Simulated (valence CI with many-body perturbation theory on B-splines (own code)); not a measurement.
# Rg CVI: electric-dipole lines

Level of theory: valence CI with perturbative core correlation (CI+MBPT): four valence electrons over a frozen Dirac-Fock core [He], radial functions for each j: 11 s, 11 p, 10 d, 8 f, 5 g, 2 h, with the one-electron correlation potential Σ1 (screened to all orders), the two-electron term Σ2, the three-electron term Σ3, Breit, model QED; selected single and double excitations, second order for the rest, scaled by the run's own slope (own B-spline code, finite nucleus).

The last digits are not significant, and no measured levels were compared; by estimate large intervals hold to a few tenths of a per cent, small ones and those within an open d or f shell to about a per cent. Among the levels kept, up to 1600 cm⁻¹ of a level comes from second order outside the variational space, and about a tenth of that is noise between levels of different J, which matters for small intervals. The start configuration was taken from a lighter ion of the sequence.

Lines 151 to 200 of 591 in falling wavelength, among levels below 43411 eV, chosen from the strongest by gf and those to the six lowest levels. Wavelengths and rates use the calculated energies. Electric multipoles are in the length gauge, E1 and E2 with the static RPA response of the core. Weak lines are less certain than strong ones. Lines between different terms over intervals too small for the method are left out, as are lines whose strength nearly cancels. The highest levels of a list are the least certain.

Levels are named by their leading jj configuration (3d3/2^4 stands for four electrons in 3d with j = 3/2), which in mixed levels can hold well under half, so a name can repeat and another be missing. Letters in brackets count levels of one name in rising energy.

| λ vac (nm) | Upper | Lower | A (s⁻¹) | S (a.u.) |
| --- | --- | --- | --- | --- |
| 2.026 | (2s 2p1/2 2p3/2 3p1/2) J=1 [c] | (2s^2 2p3/2 3p1/2) J=2 | 2.81e+10 | 3.46e-04 |
| 1.992 | (2s 2p1/2 2p3/2^2) J=2 [b] | (2s^2 2p3/2^2) J=2 | 3.32e+10 | 6.47e-04 |
| 1.982 | (2p1/2^2 2p3/2 3s) J=1 | (2s^2 2p1/2 4p3/2) J=2 | 2.88e+10 | 3.32e-04 |
| 1.981 | (2s 2p1/2 2p3/2^2) J=1 [a] | (2s^2 2p3/2^2) J=2 | 4.56e+10 | 5.25e-04 |
| 1.968 | (2s 2p1/2 2p3/2^2) J=1 [b] | (2s^2 2p3/2^2) J=2 | 3.40e+09 | 3.84e-05 |
| 1.956 | (2p1/2 2p3/2^3) J=1 | (2s 2p3/2^3) J=2 | 8.09e+10 | 8.96e-04 |
| 1.928 | (2p1/2 2p3/2^3) J=2 | (2s 2p3/2^3) J=2 | 5.22e+10 | 9.24e-04 |
| 1.855 | (2s 2p1/2^2 4d5/2) J=3 | (2s 2p1/2 2p3/2 3p1/2) J=2 [b] | 2.27e+10 | 5.00e-04 |
| 1.801 | (2p1/2^2 2p3/2 3s) J=1 | (2s 2p1/2 2p3/2 3s) J=2 [b] | 7.54e+10 | 6.53e-04 |
| 1.783 | (2p1/2^2 2p3/2^2) J=0 | (2s 2p1/2 2p3/2^2) J=1 [b] | 2.90e+11 | 8.11e-04 |
| 1.774 | (2p1/2^2 2p3/2 3p1/2) J=2 | (2s 2p1/2 2p3/2 3p1/2) J=3 | 1.66e+11 | 2.29e-03 |
| 1.765 | (2s 2p1/2^2 2p3/2) J=1 | (2s^2 2p1/2 2p3/2) J=2 | 1.09e+11 | 8.83e-04 |
| 1.742 | (2s 2p1/2^2 2p3/2) J=1 | (2s^2 2p1/2 2p3/2) J=1 | 2.25e+10 | 1.76e-04 |
| 1.740 | (2p1/2^2 2p3/2 3s) J=2 | (2s 2p1/2 2p3/2 3s) J=3 | 1.16e+11 | 1.51e-03 |
| 1.729 | (2p1/2^2 2p3/2 3s) J=1 | (2s 2p1/2 2p3/2 3s) J=1 [a] | 1.95e+10 | 1.50e-04 |
| 1.725 | (2p1/2^2 2p3/2 3p1/2) J=2 | (2s 2p1/2 2p3/2 3p1/2) J=2 [a] | 1.68e+10 | 2.13e-04 |
| 1.718 | (2p1/2^2 2p3/2 3p1/2) J=1 | (2s 2p1/2 2p3/2 3p1/2) J=2 [a] | 6.60e+10 | 4.96e-04 |
| 1.701 | (2p1/2^2 2p3/2 3p1/2) J=1 | (2s 2p1/2 2p3/2 3p1/2) J=1 [a] | 2.82e+10 | 2.05e-04 |
| 1.665 | (2p1/2^2 2p3/2 3s) J=2 | (2s 2p1/2 2p3/2 3s) J=2 [a] | 2.16e+10 | 2.46e-04 |
| 1.642 | (2s 2p1/2^2 3d5/2) J=3 | (2s 2p1/2^2 3p3/2) J=2 | 1.48e+12 | 2.26e-02 |
| 1.626 | (2s 2p1/2^2 3d5/2) J=2 | (2s 2p1/2^2 3p3/2) J=1 | 1.44e+12 | 1.53e-02 |
| 1.621 | (2s^2 2p1/2 3d5/2) J=2 | (2s^2 2p1/2 3p3/2) J=1 | 1.47e+12 | 1.55e-02 |
| 1.613 | (2s^2 2p1/2 3d5/2) J=3 | (2s^2 2p1/2 3p3/2) J=2 | 1.60e+12 | 2.32e-02 |
| 1.613 | (2s^2 2p1/2 3d5/2) J=2 | (2s^2 2p1/2 3p3/2) J=2 | 1.78e+11 | 1.85e-03 |
| 1.605 | (2p1/2^2 2p3/2^2) J=2 | (2s 2p1/2 2p3/2^2) J=3 | 1.96e+11 | 2.00e-03 |
| 1.591 | (2s 2p1/2^2 3d5/2) J=2 | (2s 2p1/2^2 3p3/2) J=2 | 1.73e+11 | 1.72e-03 |
| 1.533 | (2p1/2^2 2p3/2^2) J=2 | (2s 2p1/2 2p3/2^2) J=2 [a] | 5.40e+10 | 4.80e-04 |
| 1.212 | (2s 2p1/2 2p3/2 3p1/2) J=2 [b] | (2s 2p1/2^2 4s) J=1 | 6.37e+10 | 2.80e-04 |
| 1.140 | (2s^2 2p3/2 3p1/2) J=2 | (2s^2 2p1/2 4s) J=1 | 7.64e+10 | 2.79e-04 |
| 1.067 | (2s 2p1/2 2p3/2 3p1/2) J=1 [c] | (2s 2p1/2^2 4s) J=0 | 2.11e+11 | 3.80e-04 |
| 1.050 | (2s^2 2p1/2 4d5/2) J=2 | (2s 2p1/2^2 4s) J=1 | 6.36e+10 | 1.82e-04 |
| 1.045 | (2s 2p1/2 2p3/2 3p1/2) J=1 [c] | (2s 2p1/2^2 4s) J=1 | 1.11e+11 | 1.88e-04 |
| 0.9602 | (2s 2p1/2 2p3/2 3s) J=1 [a] | (2s^2 2p1/2 4s) J=1 | 7.59e+11 | 9.95e-04 |
| 0.9581 | (2s 2p1/2 2p3/2 3s) J=1 [a] | (2s^2 2p1/2 4s) J=0 | 1.51e+12 | 1.96e-03 |
| 0.9393 | (2s 2p1/2 2p3/2 3s) J=2 [b] | (2s^2 2p1/2 4s) J=1 | 4.71e+12 | 9.63e-03 |
| 0.9300 | (2s^2 2p1/2 4d3/2) J=1 | (2s^2 2p1/2 4p1/2) J=0 | 1.80e+13 | 2.14e-02 |
| 0.9189 | (2s 2p1/2^2 4p3/2) J=1 | (2s 2p1/2^2 4s) J=0 | 1.94e+13 | 2.23e-02 |
| 0.9170 | (2s 2p1/2^2 4d3/2) J=1 | (2s 2p1/2^2 4p1/2) J=1 | 9.46e+12 | 1.08e-02 |
| 0.9168 | (2s 2p1/2^2 4d3/2) J=2 | (2s 2p1/2^2 4p1/2) J=1 | 2.80e+13 | 5.32e-02 |
| 0.9158 | (2s 2p1/2^2 4d3/2) J=1 | (2s 2p1/2^2 4p1/2) J=0 | 1.89e+13 | 2.14e-02 |
| 0.9140 | (2s^2 2p1/2 4d3/2) J=2 | (2s^2 2p1/2 4p1/2) J=1 | 2.82e+13 | 5.31e-02 |
| 0.9064 | (2s^2 2p1/2 4d3/2) J=1 | (2s^2 2p1/2 4p1/2) J=1 | 9.79e+12 | 1.08e-02 |
| 0.9026 | (2s 2p1/2^2 4p3/2) J=1 | (2s 2p1/2^2 4s) J=1 | 1.03e+13 | 1.12e-02 |
| 0.9018 | (2s 2p1/2^2 4p3/2) J=2 | (2s 2p1/2^2 4s) J=1 | 3.25e+13 | 5.88e-02 |
| 0.9002 | (2s^2 2p1/2 4p3/2) J=1 | (2s^2 2p1/2 4s) J=1 | 1.01e+13 | 1.10e-02 |
| 0.8984 | (2s^2 2p1/2 4p3/2) J=1 | (2s^2 2p1/2 4s) J=0 | 2.03e+13 | 2.18e-02 |
| 0.8966 | (2s^2 2p1/2 4p3/2) J=2 | (2s^2 2p1/2 4s) J=1 | 2.78e+13 | 4.95e-02 |
| 0.8430 | (2p1/2^2 2p3/2 3s) J=1 | (2s 2p1/2^2 4s) J=0 | 1.44e+12 | 1.28e-03 |
| 0.8293 | (2p1/2^2 2p3/2 3s) J=1 | (2s 2p1/2^2 4s) J=1 | 6.72e+11 | 5.67e-04 |
| 0.8141 | (2s 2p1/2 2p3/2 3p1/2) J=2 [c] | (2s^2 2p1/2 4p1/2) J=1 | 9.29e+10 | 1.24e-04 |

Timing: the calculation behind this took 1.9 min (wall time) on one thread of Arm Neoverse V1. The host was shared with other jobs.
